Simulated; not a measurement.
Single points on `Cc1csc(-c2sc(-c3sc(-c4sccc4C)cc3C)cc2C)c1`.

```yaml
crystal:
  periodic: [false, false, false]
  atoms:
    - {symbol: C, position_ang: [-7.282871, 0.732385, -1.089206]}
    - {symbol: C, position_ang: [-6.234892, -0.181450, -0.527704]}
    - {symbol: C, position_ang: [-6.493631, -1.408889, 0.047607]}
    - {symbol: S, position_ang: [-5.060193, -2.199662, 0.584599]}
    - {symbol: C, position_ang: [-4.048448, -0.878179, 0.039870]}
    - {symbol: C, position_ang: [-2.614588, -0.877630, 0.194726]}
    - {symbol: S, position_ang: [-1.730949, 0.551878, -0.284173]}
    - {symbol: C, position_ang: [-0.192405, -0.148950, 0.156446]}
    - {symbol: C, position_ang: [1.057008, 0.542985, -0.013171]}
    - {symbol: S, position_ang: [2.539203, -0.335721, 0.282380]}
    - {symbol: C, position_ang: [3.533217, 1.051333, -0.087286]}
    - {symbol: C, position_ang: [4.973456, 1.015856, -0.033615]}
    - {symbol: S, position_ang: [5.862260, 2.476285, -0.409692]}
    - {symbol: C, position_ang: [7.375998, 1.701236, -0.154857]}
    - {symbol: C, position_ang: [7.213000, 0.384357, 0.201623]}
    - {symbol: C, position_ang: [5.850606, -0.027939, 0.276417]}
    - {symbol: C, position_ang: [5.439899, -1.421660, 0.645134]}
    - {symbol: C, position_ang: [2.720651, 2.127254, -0.425583]}
    - {symbol: C, position_ang: [1.331536, 1.862885, -0.390799]}
    - {symbol: C, position_ang: [0.297258, 2.895960, -0.721577]}
    - {symbol: C, position_ang: [-0.393872, -1.432984, 0.651660]}
    - {symbol: C, position_ang: [-1.743250, -1.857466, 0.682158]}
    - {symbol: C, position_ang: [-2.159392, -3.205753, 1.187734]}
    - {symbol: C, position_ang: [-4.842381, 0.111708, -0.527040]}
    - {symbol: H, position_ang: [-7.279490, 1.706613, -0.572992]}
    - {symbol: H, position_ang: [-8.288481, 0.299830, -0.988503]}
    - {symbol: H, position_ang: [-7.104574, 0.932010, -2.158704]}
    - {symbol: H, position_ang: [-7.461030, -1.894632, 0.180233]}
    - {symbol: H, position_ang: [8.303159, 2.259747, -0.282882]}
    - {symbol: H, position_ang: [8.049318, -0.287872, 0.408151]}
    - {symbol: H, position_ang: [4.818071, -1.440032, 1.556127]}
    - {symbol: H, position_ang: [6.326159, -2.045358, 0.830557]}
    - {symbol: H, position_ang: [4.850820, -1.902091, -0.154224]}
    - {symbol: H, position_ang: [3.128118, 3.104732, -0.696319]}
    - {symbol: H, position_ang: [-0.276348, 2.626093, -1.624437]}
    - {symbol: H, position_ang: [-0.432061, 3.021131, 0.095661]}
    - {symbol: H, position_ang: [0.772663, 3.870054, -0.904895]}
    - {symbol: H, position_ang: [0.430208, -2.062747, 0.996632]}
    - {symbol: H, position_ang: [-2.720146, -3.773341, 0.426593]}
    - {symbol: H, position_ang: [-1.277676, -3.797731, 1.471694]}
    - {symbol: H, position_ang: [-2.812801, -3.126807, 2.072996]}
    - {symbol: H, position_ang: [-4.423143, 1.032580, -0.941329]}
basis:
  gaussian: {orbitals: 6-31G}
hamiltonian: {xc: {name: B3LYP}, dispersion: d4}
scf: {omitted_lower_state_checks: [starts]}
output: {orbitals: {seedname: orbitals}}
```

The file start.molden holds the orbitals of an earlier run on this structure, at another level or in another basis.

```sh
$ dft run in.yaml --threads 2 --pin off --events-out ev --progress --plain --max-ram 20480MiB --backend cuda --devices 0, --max-vram 18GiB
```

Shortened log:

```
Functional definition: B3LYP
3676 factors; integrals over basis functions are off by at most 2.3e-4 eV
mean field evaluation 1: about -64338.7747 eV, gradient 9.8e1 eV
mean field evaluation 2: about -64322.1961 eV, gradient 1.2e2 eV
mean field evaluation 4: about -64364.1812 eV, gradient 9.1e0 eV
mean field evaluation 8: about -64365.1963 eV, gradient 1.5e0 eV
mean field evaluation 16: about -64365.2030 eV, gradient 8.4e-4 eV
mean field -64365.20303680 eV, -2365.3775833007 hartree, gradient 3.8e-5 eV, S^2 0.000000; 0 other end points of the search recorded, 0 dependent functions left out
reference -64365.20353527 eV, -2365.3776016191 hartree; 101, 101 occupied and 167, 167 virtual orbitals, 3676 factors
Total energy: -64368.15594413 eV, -2365.4861006437 hartree
Checks for a lower state left out: starts
```

Run time 3.4 s (2 threads of AMD EPYC 7R13 on a shared host and a share (18 GiB) of an NVIDIA H100 80GB HBM3).

As the first input, with `gaussian: {orbitals: def2-SVP, fitting: {mean_field: def2-universal-jkfit}, initial_orbitals: start.molden}`, `hamiltonian: {xc: pbe, dispersion: d4}` (abridged; 3.2 s):

```
Functional definition: PBE
mean field -64301.17398810 eV, -2363.0245591614 hartree, gradient 1.9e-5 eV, S^2 0.000000
Total energy: -64303.03513354 eV, -2363.0929549949 hartree
Checks for a lower state left out: starts
```

As the first input, with `gaussian: {orbitals: def2-SVP, fitting: {mean_field: def2-universal-jkfit}, initial_orbitals: start.molden}`, `hamiltonian: {xc: {name: LC-wPBE, parameters: {omega: 0.3/bohr}}}` (abridged; 4 s):

```
Functional definition: LC-wPBE
mean field -64316.01644600 eV, -2363.5700094288 hartree, gradient 1.4e-5 eV, S^2 0.000000
Total energy: -64316.01644603 eV, -2363.5700094297 hartree
Checks for a lower state left out: starts
```

As the first input, with `gaussian: {orbitals: def2-TZVP, fitting: {mean_field: def2-universal-jkfit}, initial_orbitals: start.molden}`, `hamiltonian: {xc: {name: wB97X-V}}` (abridged; 8.5 s):

```
Functional definition: wB97X-V
mean field -64371.47227801 eV, -2365.6079736659 hartree, gradient 2.5e-5 eV, S^2 0.000000
Total energy: -64371.47227363 eV, -2365.6079735049 hartree
Checks for a lower state left out: starts
```

First input, but with `gaussian: {orbitals: def2-SVP, fitting: {mean_field: def2-universal-jkfit}, initial_orbitals: start.molden}`, `hamiltonian: {xc: {name: LC-wPBE, parameters: {omega: 0.15/bohr}}}` (abridged; 4.1 s):

```
Functional definition: LC-wPBE
mean field -64310.45399277 eV, -2363.3655930428 hartree, gradient 1.2e-5 eV, S^2 0.000000
Total energy: -64310.45399287 eV, -2363.3655930466 hartree
Checks for a lower state left out: starts
```

Geometry: r2SCAN-D4/def2-SVP.

B3LYP takes the VWN-RPA correlation. Single mean-field runs in def2-SVP, def2-TZVP are fitted with def2-universal-jkfit.
